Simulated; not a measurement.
A basis-limit estimate, worked out

An elementary step of CH₈AlNS, singlet (AlH₃S ([AlH2][SH]) + CH₅N ([CH3][NH2]) → CH₆AlN ([CH3][NH][AlH2]) + H₂S (still joined by a long Al–S bond); bonds formed: S2–H5; dative contacts that become bonds: Al1–N6; bonds broken: H5–N6; bonds weakened to dative contacts: Al1–S2). “Start” is the structure reached by relaxing down from the saddle towards the reactants; PBE0-D4/def2-TZVP structures. The saddle:

Al1  (-0.931, -1.152, 0.023)
S2  (0.717, -1.329, 1.974)
H3  (-0.233, -2.015, -1.114)
H4  (-2.308, -1.506, 0.727)
H5  (0.413, -0.063, 1.390)
N6  (-0.511, 0.645, 0.017)
C7  (0.378, 1.282, -0.937)
H8  (1.777, -1.496, 1.166)
H9  (-1.205, 1.293, 0.364)
H10  (0.939, 2.111, -0.489)
H11  (-0.144, 1.674, -1.818)
H12  (1.109, 0.555, -1.302)
(Å)

Computed with an electronic-structure code (basis: def2-TZVPP and def2-QZVPP); correlated methods freeze the cores.

Energies in eV:

| quantity | saddle | start |
| --- | --- | --- |
| Hartree–Fock, triple zeta (X = 3) | -20040.70318 | -20042.54726 |
| Hartree–Fock, quadruple zeta (X = 4) | -20041.34239 | -20043.18251 |
| MP2 correlation, X = 3 | -18.74929 | -18.37817 |
| MP2 correlation, X = 4 | -20.09243 | -19.73043 |
| CCSD(T) correlation, X = 3 | -21.02460 | -20.68167 |

Question: Work out the barrier at the basis limit: extrapolate Hartree–Fock as E(X) = E∞ + A exp(−7.88 √X) and the MP2 correlation as E(X) = E∞ + B X^−2.97 (the exponents that Neese and Valeev fitted for def2-TZVPP and QZVPP), then add CCSD(T) − MP2 in triple zeta.

Answer: Each step is linear, so take the differences first (saddle − start): Hartree–Fock 1.84408 (X = 3) and 1.84012 (X = 4); MP2 correlation -0.37112 and -0.36200; CCSD(T) correlation -0.34293.
Two points give E∞ = E(4) + w [E(4) − E(3)], with w = 1/(exp(7.88 (2 − √3)) − 1) = 0.1377 for Hartree–Fock and w = 1/((4/3)^2.97 − 1) = 0.7407 for the correlation.
Hartree–Fock: 1.84012 + 0.1377 × (-0.00396) = 1.8396 eV.
MP2 correlation: -0.36200 + 0.7407 × 0.00912 = -0.3552 eV.
CCSD(T) − MP2: -0.34293 − (-0.37112) = 0.0282 eV.
Sum: 1.8396 + (-0.3552) + 0.0282 = 1.5126 eV, or 34.88 kcal/mol. Plain CCSD(T) in triple zeta gives 1.5011 eV, so the larger basis shifts the result by 0.0115 eV.

The T1 diagnostic stays at or below 0.012.

Labels in which every atom is bracketed show which atoms are joined, not bond orders.

For scale, one of the runs: CCSD(T)/def2-TZVPP, 258 basis functions, launched by `dft run in.yaml --threads 4 --pin off --events-out ev --progress --plain --max-ram 9574MiB`. Hardware: 4 CPU threads of an Arm Neoverse V1, shared host. Wall time 120 s; peak host memory 5.6 GiB.
